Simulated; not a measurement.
A set of 12 reactions (isomerisation), with CCSD(T)/CBS values in kJ/mol:

```tsv
reaction	ΔE
`C#CC(F)[SiH3]` → `CC1=C[SiH]1F`	-260.9
`C=C[CH2][AlH][CH3]` → `C=[CH][Al]([CH3])[CH3]`	-32.6
`N=C(O)CN` → `CNC(N)=O`	-76.8
`F[SiH2]N[SiH2]F` → `N[SiH](F)[SiH2]F`	96.9
`C[Si]1(O)C=C1` → `[SiH3]C1=CCO1`	230.7
`C=[CH][Al]([CH3])[OH]` → `C/[C]([AlH2])=C\O`	229.5
`C=C1O[SiH]1N` → `O=C=NC[SiH3]`	52.5
`C[Si]1(O)C=C1` → `C=C1OC1[SiH3]`	253.3
`CO[SiH2]CCl` → `CCO[SiH2]Cl`	-153.6
`CO[SiH2]CCl` → `OC[SiH2]CCl`	109.5
`C=[CH][Al]([CH3])[OH]` → `C[C]1(C)[O][AlH]1`	203.9
`O[SiH](S)CF` → `O[SiH](F)CS`	-148.3
```

Gas-phase electronic energies from the program, PBE0-D4/def2-TZVP geometries. CCSD(T)/CBS is the MP2 limit (def2-TZVPP, def2-QZVPP) plus CCSD(T) − MP2 in def2-TZVPP, frozen cores. DFT in def2-TZVPP. B3LYP here is the variant with VWN-RPA as its local correlation; programs differ in this. Each species was taken in one conformer, which may not be the lowest.

**Question.** Give the mean, mean absolute and largest difference (level minus CCSD(T)/CBS, kJ/mol) for: PBE-D4, r2SCAN-D4, PBE0-D4, PBE0, B3LYP, HF/def2-TZVPP, MP2/def2-TZVPP, SCS-MP2/def2-TZVPP, CCSD/def2-TZVPP, CCSD(T)/def2-TZVPP, HF/def2-QZVPP, MP2/def2-QZVPP, SCS-MP2/def2-QZVPP, HF/CBS(def2). (Best estimate.)

**Answer.** The calculation gave: 
```json
{"level": "PBE-D4", "mean": "-12.6", "mean absolute": "20.2", "largest": "-35.7"}
{"level": "r2SCAN-D4", "mean": "-6.0", "mean absolute": "10.4", "largest": "17.0"}
{"level": "PBE0-D4", "mean": "-9.1", "mean absolute": "14.4", "largest": "-23.0"}
{"level": "PBE0", "mean": "-9.2", "mean absolute": "14.0", "largest": "-21.4"}
{"level": "B3LYP", "mean": "-5.8", "mean absolute": "10.9", "largest": "-28.0"}
{"level": "HF/def2-TZVPP", "mean": "-1.1", "mean absolute": "15.5", "largest": "-40.3"}
{"level": "MP2/def2-TZVPP", "mean": "-0.6", "mean absolute": "5.8", "largest": "-14.1"}
{"level": "SCS-MP2/def2-TZVPP", "mean": "-1.8", "mean absolute": "5.8", "largest": "-21.3"}
{"level": "CCSD/def2-TZVPP", "mean": "-0.9", "mean absolute": "4.0", "largest": "-11.7"}
{"level": "CCSD(T)/def2-TZVPP", "mean": "-1.9", "mean absolute": "4.0", "largest": "-13.4"}
{"level": "HF/def2-QZVPP", "mean": "-0.8", "mean absolute": "14.9", "largest": "-37.2"}
{"level": "MP2/def2-QZVPP", "mean": "0.6", "mean absolute": "6.7", "largest": "11.1"}
{"level": "SCS-MP2/def2-QZVPP", "mean": "-0.5", "mean absolute": "3.8", "largest": "-12.7"}
{"level": "HF/CBS(def2)", "mean": "-0.7", "mean absolute": "14.8", "largest": "-36.7"}
```

The largest T1 diagnostic in the set is 0.015, for `O=C=NC[SiH3]` (customary mark 0.02).

CCSD(T)/CBS is a level of theory with its own doubt, and the functionals carry their triple-zeta basis error, so these figures describe this set and don't rank the functionals.

Wall-clock times of runs on species here (10 to 14 atoms): PBE-D4/def2-TZVPP single point (21 runs), 1.2 to 4.7 s each; PBE0-D4/def2-TZVPP single point (21 runs), 1.4 to 6 s each; r2SCAN-D4/def2-TZVPP single point (21 runs), 1.9 to 9.5 s each; PBE0-D4/def2-TZVP relaxation (21 runs), 12 s to 2.2 min each; CCSD(T)/def2-TZVPP single point (21 runs), 31 s to 6.1 min each; PBE0-D4/def2-TZVP vibrational analysis (16 runs), 73 s to 5.1 min each. They ran on 4 threads of various AMD EPYC, Arm Neoverse and Intel Xeon processors (where recorded). Some hosts were shared, so the times are rough. The program was a development build.
